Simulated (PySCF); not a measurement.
## A series of related molecules

Level of theory: PySCF 2.14.0, TDDFT B3LYP/def2-SVPD circular dichroism and optical rotation, one conformer, gas phase. Geometry: GFN2-xTB.

Each molecule in one low-energy conformer. The parent is F[C@@H]1[SiH2]C[C@H]1S[SiH3].

The molecule is flexible and this is one conformer; a measurement averages over conformers.

(1) How does the specific rotation at 589.3 nm (origin-invariant length gauge) change along this series?
- F[C@@H]1[SiH2]C[C@H]1S[SiH3] (base)
- F[C@@H]1[SiH2]C[C@@H]1S[SiH3] (diastereomer)

Results:

(1) 
| molecule | [α]589 (deg dm⁻¹ (g/mL)⁻¹) | S1 (eV) | R(S1), velocity form (10⁻⁴⁰ esu² cm²) |
| --- | --- | --- | --- |
| F[C@@H]1[SiH2]C[C@H]1S[SiH3] | +244.4 | 5.28 | -4.9 |
| F[C@@H]1[SiH2]C[C@@H]1S[SiH3] | -128.6 | 5.28 | -8.3 |

The specific rotation at 589.3 nm (origin-invariant length gauge) is lowest for F[C@@H]1[SiH2]C[C@@H]1S[SiH3] and highest for F[C@@H]1[SiH2]C[C@H]1S[SiH3].

Cost: of two timed runs behind this (inputs of 16 atoms), the shorter took 1.8 min of wall time and the longer 1.9 min, on one thread of Arm Neoverse V2. The hosts were shared with other jobs.
